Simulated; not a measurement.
Reactions of `[ZnH][O][GeH3]`.

Program: an electronic-structure code. Geometries: PBE0-D4/def2-TZVP. ΔE: electronic, gas phase. CBS: MP2 limit from def2 TZ/QZ plus the TZ coupled-cluster correction, frozen cores. This one scheme is used for every species. DFT in def2-TZVPP. For Ge outer-core shells are correlated without core-valence functions, which leaves a few kJ/mol of doubt a bond. Scalar relativity is left out up to krypton. One conformer a species, not always the lowest.

```csv
reaction,CCSD(T)/CBS(def2) (kJ/mol)
`[ZnH][O][GeH3]` + `C=C(N)OC` → `C=C(N)[O][GeH3]` + `C[O][ZnH]`,?
`[ZnH][O][GeH3]` + CH₃NH₂ → `C[NH][ZnH]` + `[OH][GeH3]`,?
`[ZnH][O][GeH3]` + `CNP` → `P[NH][ZnH]` + `C[O][GeH3]`,49
`[ZnH][O][GeH3]` + `CCO[SiH3]` → `[SiH3]O[CH2][ZnH]` + `C[O][GeH3]`,170
`[ZnH][O][GeH3]` + `OC(F)F` → `FC(F)[O][ZnH]` + `[OH][GeH3]`,?
`[ZnH][O][GeH3]` + `CF` → `F[CH2][ZnH]` + `[OH][GeH3]`,105
`[ZnH][O][GeH3]` + `NCF` → `FC[NH][ZnH]` + `[OH][GeH3]`,45
`[ZnH][O][GeH3]` + `BCC1CO1` → `[ZnH][CH2]C1CO1` + `B[O][GeH3]`,-70
`[ZnH][O][GeH3]` + `F[SiH2]C(F)[SiH3]` → `F[CH]([SiH3])[GeH3]` + `F[SiH2][O][ZnH]`,-104
`[ZnH][O][GeH3]` + `C[SiH2]N` → `C[SiH2][NH][ZnH]` + `[OH][GeH3]`,24
```

Q: Fill in the missing values. (An estimate is asked.)

A: The calculation gave: `[ZnH][O][GeH3]` + `C=C(N)OC` → `C=C(N)[O][GeH3]` + `C[O][ZnH]`: +36.8 kJ/mol; `[ZnH][O][GeH3]` + CH₃NH₂ → `C[NH][ZnH]` + `[OH][GeH3]`: +52.6 kJ/mol; `[ZnH][O][GeH3]` + `OC(F)F` → `FC(F)[O][ZnH]` + `[OH][GeH3]`: -11.0 kJ/mol.

Largest T1 diagnostic: 0.017, for `C[O][ZnH]`.

Wall-clock times of runs on species here (5 to 12 atoms): PBE0-D4/def2-TZVPP single point (26 runs), 0.4 to 4.7 s each on 2 to 4 threads, plus one NVIDIA H100 GPU for one of the runs; PBE0-D4/def2-TZVP vibrational analysis (20 runs), 7.5 s to 3.6 min each on 2 to 4 threads. They ran on various AMD EPYC, Arm Neoverse and Intel Xeon processors (where recorded). Some hosts and some GPUs were shared, and the program was a development build.
